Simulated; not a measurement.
`B[SiH2]CCl` → `B[SiH2]Cl` + `[CH2]` (triplet) at 298.15 K and 1 bar (formal loss of a carbene).

Computed with an electronic-structure code on PBE0-D4/def2-TZVP structures; ΔE is electronic, products minus reactants. CCSD(T)/CBS adds triple-zeta CCSD(T) − MP2 to the extrapolated MP2 energy (def2 sets, frozen cores). This one scheme is used for every species. Triplets are unrestricted, without spin–orbit coupling. Each species was taken in one conformer, which may not be the lowest. Close contacts that the SMILES don't draw, and that count in the energies: Cl···B 2.22 Å in `B[SiH2]CCl`.

| species | CCSD(T)/CBS energy (Eh) | H − E (kJ/mol) | S (J/(mol·K)) |
| --- | --- | --- | --- |
| `B[SiH2]CCl` | -815.27148 | 192.7 | 324.0 |
| `B[SiH2]Cl` | -776.05948 | 116.1 | 304.2 |
| `[CH2]` (triplet) | -39.09499 | 55.4 | 195.3 |

H − E and S are ideal-gas, rigid-rotor, harmonic terms from PBE0-D4/def2-TZVP, for one conformer and one mirror image of each species, with the whole ground term of open shells counted as degenerate. 1 Eh = 2625.50 kJ/mol, R = 8.31446 J/(mol·K).

Q: By hand: ΔE, ΔH, ΔS and ΔG.

A: ΔE = (-776.05948) + (-39.09499) − (-815.27148) = 0.11701 Eh = 307.2 kJ/mol. Δ(H − E) = 116.1 + 55.4 − 192.7 = -21.2, so ΔH = 286.0 kJ/mol. ΔS = 304.2 + 195.3 − 324.0 = 175.5 J/(mol·K). ΔG = 286.0 − 298.15 × (175.5)/1000 = 233.7 kJ/mol.

Q: By hand: the equilibrium constant, and the temperature at which ΔG would vanish if ΔH and ΔS stayed fixed.

A: log₁₀ K = −ΔG/(RT ln 10) = -40.9. ΔG = 0 at ΔH/ΔS = 1630 K.

The number of gas molecules changes by +1, which sets the sign of ΔS. A doubt of 5 kJ/mol in ΔE shifts log₁₀ K by 0.9 here. Other conformers and mirror images would add mixing entropy, several J/(mol·K) or more a flexible species. Modes under 60 cm⁻¹, often nearly free rotors, make the harmonic entropy too high. A triplet takes part, so the spin changes. These are equilibria of isolated gas molecules and say nothing of rates. Largest T1 diagnostic: 0.011 (customary marks: 0.02 for closed shells, 0.045 for open ones).

Wall times of runs on species here (3 to 10 atoms): PBE0-D4/def2-TZVP relaxation (3 runs), 2.4 to 49 s each; PBE0-D4/def2-TZVP vibrational analysis (3 runs), 1.9 s to 2.9 min each. They ran on 2 threads of AMD EPYC 7R13 or Arm Neoverse V2. The hosts were shared, and the program was a development build.
